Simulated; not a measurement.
Consider the formal exchange of groups at a Ge–H bond: `O=[CH][GeH3]` + `NCC([SiH3])S` → `O=[CH][GeH2][SiH3]` + `NCCS`.

Program: an electronic-structure code. Geometries: PBE0-D4/def2-TZVP. ΔE: electronic, gas phase. CBS: MP2 limit from def2 TZ/QZ plus the TZ coupled-cluster correction, frozen cores. DFT in def2-TZVPP. B3LYP here is the variant with VWN-RPA as its local correlation; programs differ in this. For Ge outer-core shells are correlated without core-valence functions, which leaves a few kJ/mol of doubt a bond. Scalar relativity is left out up to krypton. One conformer a species, not always the lowest.

```tsv
level	ΔE (kJ/mol)	difference from CCSD(T)/CBS
PBE0-D4	-31.1	-6.5
B3LYP-D4	-26.7	-2.1
B3LYP	-35.5	-10.9
SCS-MP2/def2-TZVPP	-19.7	4.9
CCSD/def2-TZVPP	-25.0	-0.4
CCSD(T)/def2-TZVPP	-23.5	1.1
HF/def2-QZVPP	-28.8	-4.2
MP2/def2-QZVPP	-19.1	5.5
SCS-MP2/def2-QZVPP	-19.9	4.7
MP2/CBS(def2)	-19.7	4.9
CCSD(T)/CBS	-24.6	0
```

Largest T1 diagnostic among the species: 0.015.

In def2-TZVPP, CCSD(T) changes the Hartree–Fock value by +5.8 kJ/mol (the triples alone add +1.5 kJ/mol) and MP2 changes it by +10.7 kJ/mol. The D4 term adds +8.8 kJ/mol with B3LYP and +4.6 kJ/mol with PBE0; it sums over pairs of atoms, weighted by their polarisabilities, and B3LYP, whose exchange is more repulsive, gets the larger term.

CCSD(T)/CBS has its own doubt, a few kJ/mol and more with outer-core shells, so smaller differences from it don't rank the levels.

Wall times of runs on species here (7 to 14 atoms): PBE0-D4/def2-TZVPP single point (4 runs), 2.5 to 4.5 s each; MP2/def2-QZVPP single point (4 runs), 18 to 44 s each; PBE0-D4/def2-TZVP relaxation (4 runs), 25 to 70 s each; CCSD(T)/def2-TZVPP single point (4 runs), 33 s to 7.1 min each. They ran on 2 to 4 threads of various AMD EPYC, Arm Neoverse and Intel Xeon processors. The hosts were shared with other jobs. The program was a development build.
